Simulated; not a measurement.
Ionisation ladder of technetium, from Tc to Tc21+. Each ion is in the ground configuration listed by NIST, and IE = E(next ion) - E(this ion). All-electron calculation, Dirac Kohn-Sham, exchange-only PBE, spin-unpolarised, spherical densities, finite nucleus; open shells fill j = l - 1/2 first; Fermi nuclear charge, rms radius 4.4112 fm. Program: a radial shooting solver on a logarithmic mesh with Libxc functionals.

species      configuration  E (hartree)  IE, Delta-SCF (eV)  IE, NIST (eV)       kind  error (eV)
Tc            [Kr] 4d5 5s2  -4284.06372               7.474          7.119       exp.      +0.355
Tc+           [Kr] 4d5 5s1  -4283.78906              14.284         15.260  semi-emp.      -0.976
Tc2+              [Kr] 4d5  -4283.26415              27.404         29.550  semi-emp.      -2.146
Tc3+              [Kr] 4d4  -4282.25707              40.987             41     theory      -0.013
Tc4+              [Kr] 4d3  -4280.75084              55.505             57     theory      -1.495
Tc5+              [Kr] 4d2  -4278.71107              71.090             72     theory      -0.910
Tc6+              [Kr] 4d1  -4276.09855              87.627             88     theory      -0.373
Tc7+                  [Kr]  -4272.87831              149.63            150     theory        -0.4
Tc8+     [Ar] 3d10 4s2 4p5  -4267.37941              170.05            169     theory        +1.1
Tc9+     [Ar] 3d10 4s2 4p4  -4261.13009              191.01            190     theory        +1.1
Tc10+    [Ar] 3d10 4s2 4p3  -4254.11071              212.45            214     theory        -1.5
Tc11+    [Ar] 3d10 4s2 4p2  -4246.30317              238.75            239     theory        -0.2
Tc12+    [Ar] 3d10 4s2 4p1  -4237.52924              261.47          262.1  semi-emp.        -0.6
Tc13+        [Ar] 3d10 4s2  -4227.92054              315.27            311     theory        +4.3
Tc14+        [Ar] 3d10 4s1  -4216.33466              339.80          338.6  semi-emp.        +1.3
Tc15+            [Ar] 3d10  -4203.84722              603.13            604     theory        -0.9
Tc16+             [Ar] 3d9  -4181.68278              658.50            655     theory        +3.5
Tc17+             [Ar] 3d8  -4157.48317              715.53            713     theory        +2.5
Tc18+             [Ar] 3d7  -4131.18777              774.18            773     theory        +1.2
Tc19+             [Ar] 3d6  -4102.73700              834.43            829     theory        +5.4
Tc20+             [Ar] 3d5  -4072.07235              896.23            904     theory        -7.8
Tc21+             [Ar] 3d4  -4039.13635              964.83            968     theory        -3.2

Reference values: NIST Atomic Spectra Database (exp. = measured, semi-emp. = semi-empirical, theory = theoretical value adopted there). The ionisation energy per charge of the ion left behind rises most, in proportion, at Tc15+ ([Ar] 3d10), from 22.653 to 37.695 eV. Against the entries that are not theoretical the mean signed error is -1.7 % and the largest -7.3 %. Spin polarisation and multiplet splitting are left out, so open shells lie too high by an amount that depends on their filling.

Beside tabulated values, note that spin-unpolarised runs miss the spin-polarisation part of the exchange energy of open shells.

Time and hardware: 23 timed runs behind this needed 0.06 to 0.12 s of wall time each (median 0.08 s), on one thread (processor not recorded).
